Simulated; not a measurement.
Input:

Input:
```yaml
crystal:
  periodic: [false, false, false]
  atoms:
    - {symbol: C, position_ang: [-2.26163585, 0.00599580, -0.66659812]}
    - {symbol: C, position_ang: [-1.17511488, -0.64352927, -0.18132495]}
    - {symbol: C, position_ang: [0.15782241, -0.30518451, -0.68231791]}
    - {symbol: Cl, position_ang: [1.36016912, 0.48665590, 0.66472698]}
    - {symbol: H, position_ang: [-3.17727422, -0.46858680, -0.24822704]}
    - {symbol: H, position_ang: [-1.17630929, -1.47493574, 0.54328746]}
    - {symbol: H, position_ang: [0.11424523, 0.46980119, -1.44108610]}
    - {symbol: H, position_ang: [0.79003334, -1.14312096, -0.97288706]}
basis:
  gaussian:
    orbitals: STO-3G
total_charge: -1
magnetization: {spin_polarized: false}
correlation: {method: ccsd_t, electrons: outside_noble_gas}
```

Problem. Which total energy does the run end on?

Solution. -569.06303 Eh (CCSD(T)/STO-3G). The basis has 28 functions.
